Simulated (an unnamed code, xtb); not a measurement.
One start, two levels: C2H8OSi2 (intended: SMILES OC1[SiH2]C[SiH2]1), H13 moved onto C4.

```xyz
13

O     -1.5622     0.2672     1.3819
C     -1.0416    -0.3019     0.2153
Si    -0.1238     0.9776    -0.7869
C      1.4095    -0.0258    -0.4271
Si     0.4929    -1.3099     0.5713
H     -2.0808    -0.4513     1.8283
H     -1.8059    -0.8447    -0.3827
H     -0.4915     0.9359    -2.2097
H     -0.0948     2.2926    -0.1295
H      1.8512    -0.4546    -1.3499
H      2.1384     0.5376     0.1908
H      0.8662    -1.2807     1.9933
H      0.4423    -0.3421    -0.8950
```
Charge 0, spin multiplicity 1.

With GFN2-xTB (xtb) the first stationary point (minimum) lies 105.2 kcal/mol below the start; it rearranges (lost Si3–C4, Si5–H13; formed C4–H13), SMILES C[SiH][C@@H](O)[SiH2]; point group C1.

Problem. What does B3LYP (VWN5)/def2-TZVP, restricted (unnamed code) give from the same start?

Solution. A different structure: the first stationary point (minimum) lies 129.3 kcal/mol below the start; it rearranges (lost C4–Si5, Si5–H13; formed C4–H13), SMILES C[SiH2][C@H](O)[SiH]; point group C1.
Distances (Å): O1–C2 1.439, O1–H6 0.965, C2–Si3 1.939, C2–Si5 1.878, C2–H7 1.102, Si3–C4 1.877, Si3–H8 1.486, Si3–H9 1.482, C4–H10 1.092, C4–H11 1.092, C4–H13 1.093, Si5–H12 1.536; angles (°): C2–O1–H6 107.5, O1–C2–Si3 105.6, O1–C2–Si5 122.6, O1–C2–H7 108.4, Si3–C2–Si5 108.6, Si3–C2–H7 101.8, Si5–C2–H7 107.9, C2–Si3–C4 111.8, C2–Si3–H8 109.9, C2–Si3–H9 105.5, C4–Si3–H8 110.8, C4–Si3–H9 110.2, H8–Si3–H9 108.4, Si3–C4–H10 110.5 (the first ones only).  Bonds are judged by distance (1.2 times the sum of covalent radii, 1.32 for bridging hydrogen, 1.5 where pieces are held stiffly; atoms across a flat four-ring of two O, N, S or halogen bridges, and doubly bridged s-block atoms, are not joined).
